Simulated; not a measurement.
`C[CH](C)[Ga]([CH3])[Cl]` + `Cl[SiH2][ZnH]` → `[CH3][Zn][SiH2]Cl` + `C[CH2][Ga]([CH3])[Cl]`  (formal exchange of groups at a C–C bond)

Gas-phase electronic energies from the program, PBE0-D4/def2-TZVP geometries. CBS: MP2 limit from def2 TZ/QZ plus the TZ coupled-cluster correction, frozen cores. DFT in def2-TZVPP. B3LYP here is the variant with VWN-RPA as its local correlation; programs differ in this. HSE06 is defined as in plane-wave codes. For Ga outer-core shells are correlated without core-valence functions, which leaves a few kJ/mol of doubt a bond. Scalar relativity is left out up to krypton. One conformer a species, not always the lowest.

```tsv
level	ΔE (kJ/mol)	difference from CCSD(T)/CBS
LDA (SPW92)	-33.4	4.5
PBE-D4	-36.7	1.2
revPBE-D4	-30.9	7.0
r2SCAN-D4	-38.2	-0.3
B97M-V	-28.5	9.4
PBE0-D4	-34.8	3.1
B3LYP-D4	-34.2	3.7
r2SCANh-D4	-37.5	0.4
r2SCAN0-D4	-36.5	1.4
HSE06-D4	-35.2	2.7
BHLYP-D4	-31.7	6.2
CAM-B3LYP-D4	-34.4	3.5
ωB97X-V	-33.5	4.4
ωB97M-V	-35.1	2.8
PBE-QIDH	-37.3	0.6
PBE	-42.2	-4.3
revPBE	-45.8	-7.9
BLYP	-46.3	-8.4
PBE0	-39.6	-1.7
B3LYP	-42.9	-5.0
r2SCANh	-39.1	-1.2
r2SCAN0	-38.2	-0.3
HSE06	-39.7	-1.8
CAM-B3LYP	-39.2	-1.3
LC-ωPBE	-39.9	-2.0
RPA@PBE/def2-TZVPP	-30.6	7.3
MP2/def2-SVP	-31.3	6.6
CCSD/def2-SVP	-28.6	9.3
CCSD(T)/def2-SVP	-27.4	10.5
HF/def2-TZVPP	-31.9	6.0
MP2/def2-TZVPP	-38.9	-1.0
SCS-MP2/def2-TZVPP	-36.1	1.8
CCSD/def2-TZVPP	-34.5	3.4
CCSD(T)/def2-TZVPP	-34.7	3.2
HF/def2-QZVPP	-32.7	5.2
MP2/def2-QZVPP	-41.0	-3.1
SCS-MP2/def2-QZVPP	-38.1	-0.2
HF/CBS(def2)	-32.8	5.1
MP2/CBS(def2)	-42.1	-4.2
CCSD/CBS(def2)	-37.7	0.2
CCSD(T)/CBS	-37.9	0
```

Largest T1 diagnostic among the species: 0.014.

The D4 term adds +8.7 kJ/mol with B3LYP and +4.8 kJ/mol with PBE0; it sums over pairs of atoms, weighted by their polarisabilities, and B3LYP, whose exchange is more repulsive, gets the larger term. Leaving LDA and LC-ωPBE aside and taking each functional with its dispersion term where it has one, the values, not all of them listed here, spread over 12.5 kJ/mol, from B2PLYP to B97M-V. LDA lies +8.8 kJ/mol from PBE without D4. From BLYP to BHLYP (50 % exact exchange), in def2-TZVPP and without D4, ΔE moves by +8.1 kJ/mol.

Wall-clock times of runs on species here (6 to 16 atoms): HSE06-D4/def2-TZVPP single point, 2 s on one NVIDIA H100 GPU, with 3 threads; CAM-B3LYP-D4/def2-TZVPP single point (4 runs), 1.8 to 15 s each on 2 to 4 threads, plus one NVIDIA H100 GPU for 2 of the runs; B97M-V/def2-TZVPP single point (4 runs), 3.1 to 15 s each on 2 to 4 threads, plus one NVIDIA H100 GPU for 2 of the runs; PBE0-D4/def2-TZVP vibrational analysis (4 runs), 68 s to 2.8 min each on 2 to 4 threads, plus one NVIDIA H100 GPU for 2 of the runs. They ran on various AMD EPYC processors (where recorded). Some hosts and some GPUs were shared with other jobs. The program was a development build.
